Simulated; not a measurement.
Results of a calculation; reference values are marked as such.
Problem. Valence configurations of No I (all share [Rn]). Code: a radial shooting solver on a logarithmic mesh with Libxc functionals. Model: scalar-relativistic Kohn-Sham, PBE, spin-polarised, spherical densities, point nucleus; open shells are filled with parallel spins first (spin-orbit coupling, left out, can overturn this in heavy ions). Order these by energy: 5f13.5 6d1.5 7p1; 5f14 7s1 7p1; 5f12 6d1 7s2 7p1; 5f13.5 6d1.5 7s1; 5f12 6d2 7s2; 5f14 6d1 7s1; 5f13 6d2 7s1; 5f14 7s2; 5f13 6d1 7s2; 5f13 6d1 7s1 7p1.

Solution. From the lowest, in eV above it: 5f14 7s2 0.000; 5f14 7s1 7p1 3.098; 5f14 6d1 7s1 3.393; 5f13.5 6d1.5 7s1 6.352; 5f13 6d1 7s2 7.396; 5f13 6d2 7s1 10.093; 5f13.5 6d1.5 7p1 10.292; 5f13 6d1 7s1 7p1 10.692; 5f12 6d2 7s2 18.082; 5f12 6d1 7s2 7p1 19.926. NIST lists [Rn] 5f14 7s2 as the ground configuration; this level of theory agrees among the configurations tried. The energies are those of spherical high-spin densities, not of single terms.

Time and hardware: 10 timed runs behind this took 0.4 to 0.45 s of wall time each (median 0.42 s), on one thread (processor not recorded).
